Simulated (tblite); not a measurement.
Start geometry of `O=CO[C@@H]1C[CH][C@H]2O[C@H]21` [radical] from a force field or distance geometry (Å):
```
atom  x, y, z in Å
O1     2.9268   -1.2422    0.1713
C2     2.5419   -0.0292    0.1058
O3     1.2174    0.2903    0.0594
C4     0.1648   -0.6708    0.0453
C5    -0.5999   -0.3855   -1.2181
C6    -1.1276    1.0091   -0.8604
C7    -1.3288    1.0020    0.6183
O8    -2.0665   -0.0734    1.0515
C9    -0.7234   -0.2880    1.1919
H10    3.2587    0.7741    0.1165
H11    0.5395   -1.7009    0.1022
H12   -1.3990   -1.1124   -1.4329
H13    0.1378   -0.2843   -2.0444
H14   -2.0933    1.1249   -1.3818
H15   -1.1249    1.8834    1.2473
H16   -0.3314   -0.2881    2.2168
```

**Question.** What comes out of this run: tblite, GFN2-xTB geometry optimisation, gas phase?

**Answer.** 
```
atom  x, y, z in Å
O1     2.7699   -1.6224    0.3254
C2     2.6674   -0.4514    0.1174
O3     1.5512    0.2400   -0.0412
C4     0.3064   -0.4652    0.0412
C5    -0.5450   -0.1813   -1.2166
C6    -1.5929    0.7819   -0.7910
C7    -1.6684    0.8400    0.6491
O8    -1.7876   -0.4321    1.2936
C9    -0.5102    0.0942    1.1987
H10    3.5197    0.2417    0.0204
H11    0.5201   -1.5314    0.1756
H12   -0.9807   -1.1137   -1.5949
H13    0.0823    0.2261   -2.0143
H14   -2.1886    1.3630   -1.4637
H15   -2.1463    1.6574    1.1707
H16   -0.0050    0.3620    2.1182
```

The energy falls by 151.1 kJ/mol over 79 L-BFGS steps, the largest force on an atom goes from 5.78 to 0.007 eV/Å, and the atoms move by 0.504 Å rms after alignment. The bond that changes most is O1=C2 (ends: oxygen bonded to C; carbon bonded to 2 O and H), which shortens by 0.081 Å. Bonds longer at the end by more than 0.005 Å: 6 of 17; shorter: 9. Among the angles that change most is C5–C6–H14, from 106.6° to 124.4°. Among the dihedrals that turn most is H14–C6–C7–H15, from -102° to -17°. Rotational constants go from 3979, 1157, 1077 to 3947, 1106, 991.3 MHz. The orientation of the end geometry is arbitrary; only internal coordinates are fixed.

Its lowest GFN2-xTB frequency is 9i cm⁻¹, too small to tell a flat minimum from a shallow saddle.

One conformer stands for the species.

The numbers are calculated, not measured.

Wall time of the runs with 16 atoms in the input: GFN2-xTB geometry optimisation, 0.37 s; GFN2-xTB harmonic vibrations run, 0.38 s. They ran on one thread of Arm Neoverse V2. Each time covers all that its run computed. The hosts were shared with other jobs, which can slow a run.
